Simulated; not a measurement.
**Which is lower?**

Two relaxed structures of C2H3BO, singlet (PBE0-D4/def2-TZVP; forces vanish, vibrations not checked).

A:

B1  (-0.145, 0.597, 0.004)
O2  (0.598, 0.680, 1.224)
C3  (0.821, -0.643, 0.844)
C4  (0.544, -0.685, -0.473)
H5  (1.004, -1.373, 1.630)
H6  (-1.144, 1.204, -0.216)
H7  (0.443, -1.532, -1.129)
(Å)

B:

```
atom    x (Å)    y (Å)    z (Å)
  B1  -0.7648   1.2705   0.1961
  O2   0.2756   0.5042   0.6495
  C3   0.6073  -0.6361   0.1234
  C4   0.9629  -1.6908  -0.3151
  H5  -1.4144   0.8910  -0.7293
  H6  -0.9361   2.2882   0.7889
  H7   1.2696  -2.6271  -0.7134
```

Basis: def2-TZVPP; cores frozen in the correlated methods. B3LYP uses VWN-RPA correlation.

(1) Which structure is lower at CCSD(T), and by how much? (Judge from chemistry; the value comes from the calculation.)

T1 diagnostic: at most 0.015.

Results:

(1) Computed: A, by 14.63 kcal/mol (electronic energy, against the other). By their contacts, A is C₂H₃BO ([CH]1[BH]2[O][CH]12) and B is C₂H₃BO ([BH2][O][C][CH]).

All methods give the same order:

| method | E(B) − E(A) (kcal/mol) |
| --- | --- |
| PBE-D4 | 18.81 |
| r2SCAN-D4 | 18.50 |
| PBE0-D4 | 19.47 |
| B3LYP-D4 | 12.07 |
| wB97M-V | 16.42 |
| HF | 7.99 |
| MP2 | 14.80 |
| CCSD | 13.56 |
| CCSD(T) | 14.63 |

Labels in which every atom is bracketed show which atoms are joined, not bond orders.

For scale, one of the runs: CCSD(T)/def2-TZVPP, 166 basis functions, launched by `dft run in.yaml --threads 2 --pin off --events-out ev --progress --plain --max-ram 4352MiB`. Hardware: 2 CPU threads of an Intel Xeon Platinum 8259CL, shared host. Wall time 21 s; peak host memory 1.4 GiB.
